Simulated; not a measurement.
Species: C₈H₆O₂S, SMILES `O=S1(=O)C=Cc2ccccc21` with one electron removed (charge 1, multiplicity 2).

Task: Give a relaxed geometry from PBE0-D3(BJ)/def2-SVP.

Result: the end point of this relaxation (outside a Z-matrix the atoms follow the SMILES, hydrogens last).
Z-matrix (Å, degrees):
```
C
C 1 1.3690
H 2 1.0924 1 122.07
C 2 1.4111 3 121.01 1 -180.00
H 4 1.0937 2 119.06 3 0.00
C 4 1.4178 5 118.95 2 180.00
C 6 1.3793 4 120.70 5 180.00
H 6 1.0921 7 120.21 4 180.00
H 7 1.0924 6 121.41 8 0.00
C 7 1.4171 9 120.27 6 -180.00
C 10 1.4251 7 127.08 9 0.00
C 11 1.3764 10 114.03 7 -180.00
H 11 1.0936 12 123.27 10 180.00
H 12 1.0940 11 127.83 13 0.00
S 12 1.7842 14 120.20 11 -180.00
O 15 1.4466 12 108.99 14 -68.60
O 15 1.4466 16 123.37 12 -129.71
```
